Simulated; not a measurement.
The magnesium ion Mg+, configuration [Ne] 3s1. Calculated with a radial shooting solver on a logarithmic mesh with Libxc functionals: Dirac Kohn-Sham, PBE, spin-unpolarised, spherical densities, point nucleus; speed of light set to 171.295 atomic units (1.25 times the physical value, a model run).

Unscreened Slater integrals over Kohn-Sham orbitals (eV). Large and small components are both included.

\begin{tabular}{lr}
integral & value \\ \hline
F0(3s1/2,3s1/2) & 8.7858 \\
F0(3s1/2,2p3/2) & 11.685 \\
G1(3s1/2,2p3/2) & 0.73378 \\
F0(3s1/2,2p1/2) & 11.687 \\
G1(3s1/2,2p1/2) & 0.73278 \\
F0(3s1/2,2s1/2) & 11.664 \\
G0(3s1/2,2s1/2) & 0.56834 \\
F0(2p3/2,2p3/2) & 36.606 \\
F2(2p3/2,2p3/2) & 16.531 \\
F0(2p3/2,2p1/2) & 36.646 \\
G2(2p3/2,2p1/2) & 16.539 \\
F0(2p3/2,2s1/2) & 35.860 \\
G1(2p3/2,2s1/2) & 21.539 \\
F0(2p1/2,2p1/2) & 36.685 \\
F0(2p1/2,2s1/2) & 35.895 \\
G1(2p1/2,2s1/2) & 21.546 \\
F0(2s1/2,2s1/2) & 35.493 \\
\end{tabular}

The run behind this took 0.08 s (wall time) on one thread (processor not recorded).
